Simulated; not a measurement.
Starting geometry of a relaxation: [Al(Et)2]+ (intended: SMILES C[CH2][Al+][CH2]C), positions of Al1 and C9 exchanged.

```xyz
15

Al    -1.7104     0.8442    -0.5725
C      1.5348    -0.8018     0.9990
C      1.6172    -2.3223     0.7038
H      1.5425    -0.6404     2.0915
H      2.4367    -0.3012     0.6033
H      1.6552    -2.5228    -0.3667
H      0.7642    -2.8576     1.1205
H      2.5212    -2.7279     1.1545
C     -0.0857     0.0215     0.2086
C     -1.4596     2.2869    -1.0839
H     -2.5114     0.8593     0.1884
H     -2.0820     0.2190    -1.4043
H     -0.7016     2.3095    -1.8664
H     -1.1381     2.9462    -0.2778
H     -2.3830     2.6873    -1.4980
```
Charge +1, spin multiplicity 1.

The numbers are results of PBE0/def2-TZVP, restricted as run, not measurements.

After 31 energy evaluations the energy has fallen by 426.7 kcal/mol and it rearranges. Against the start: No longer counted as bonds: Al1–H11 (1.10 → 2.48 Å), Al1–H12 (1.10 → 2.48 Å). Newly counted as bonds: C2–C9 (1.98 → 1.54 Å), C9–H11 (2.57 → 1.10 Å), C9–H12 (2.57 → 1.10 Å). The end point (C1): very flat minimum (lowest mode 18 cm⁻¹; its symmetry is not resolved).

Final geometry:
```xyz
15

Al    -0.9316     1.1403    -0.6406
C      0.9024    -0.7420     0.5875
C      1.2509    -2.1854     0.9133
H      0.8294    -0.1668     1.5162
H      1.7150    -0.2934     0.0070
H      1.3655    -2.7779     0.0030
H      0.4740    -2.6496     1.5248
H      2.1897    -2.2362     1.4674
C     -0.4220    -0.6573    -0.1968
C     -1.3743     2.9523    -1.0446
H     -1.2483    -1.1014     0.3733
H     -0.3629    -1.2241    -1.1350
H     -0.9293     3.2495    -1.9990
H     -0.9991     3.6190    -0.2624
H     -2.4595     3.0729    -1.1140
```

The intended structure (SMILES C[CH2][Al+][CH2]C) lies 3.86 kcal/mol higher at this level. Bonds are judged by distance (1.2 times the sum of covalent radii, 1.32 for bridging hydrogen, 1.5 where pieces are held stiffly; atoms across a flat four-ring of two O, N, S or halogen bridges, and doubly bridged s-block atoms, are not joined).
